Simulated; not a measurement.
A geometry optimisation was started from the structure below. Ge2H9Si2 (charge +1), drawn as [SiH3][Ge+]([SiH3])[GeH3].

```xyz
13

Si     2.2557    -0.5723    -0.1758
Ge    -0.6661     2.2140     0.2144
Si    -1.6153    -1.6883    -0.0808
Ge     0.0206    -0.0103    -0.2420
H      2.4652    -1.9686    -0.6021
H      2.9294     0.2797    -1.1766
H      2.8292    -0.3097     1.1518
H      0.2815     3.1778    -0.5413
H     -0.6174     2.4464     1.7453
H     -2.1519     2.4272    -0.2229
H     -1.1774    -2.8069    -0.9067
H     -2.9034    -1.1265    -0.4900
H     -1.6501    -2.0625     1.3268
```
Charge +1, spin multiplicity 1.

The numbers are results of PBE0/def2-TZVP, restricted as run, not measurements.

After 52 energy evaluations the energy has fallen by 6.90 kcal/mol and the intended bonds are there. The end point (C1): not proven a minimum (small imaginary modes left: 16i cm⁻¹).

Final geometry:
Distances (Å): Si1–Ge4 2.411, Si1–H5 1.478, Si1–H6 1.481, Si1–H7 1.485, Ge2–Ge4 2.458, Ge2–H8 1.526, Ge2–H9 1.529, Ge2–H10 1.533, Si3–Ge4 2.410, Si3–H11 1.480, Si3–H12 1.478, Si3–H13 1.486; angles (°): Ge4–Si1–H5 109.4, Ge4–Si1–H6 105.4, Ge4–Si1–H7 101.3, H5–Si1–H6 114.1, H5–Si1–H7 113.3, H6–Si1–H7 112.2, Ge4–Ge2–H8 108.5, Ge4–Ge2–H9 105.6, Ge4–Ge2–H10 102.1, H8–Ge2–H9 114.2, H8–Ge2–H10 113.2, H9–Ge2–H10 112.1, Ge4–Si3–H11 106.7, Ge4–Si3–H12 108.8, Ge4–Si3–H13 100.6, H11–Si3–H12 114.3, H11–Si3–H13 112.4, H12–Si3–H13 112.9, Si1–Ge4–Ge2 119.4, Si1–Ge4–Si3 120.8, Ge2–Ge4–Si3 119.8.

Another start of this set ends 6.25 kcal/mol lower at this level (bonds 1 Ge–Ge, 5 Ge–H, 1 Ge–Si, 5 H–Si, 1 Si–Si; C1). Bonds are judged by distance (1.2 times the sum of covalent radii, 1.32 for bridging hydrogen, 1.5 where pieces are held stiffly; atoms across a flat four-ring of two O, N, S or halogen bridges, and doubly bridged s-block atoms, are not joined).
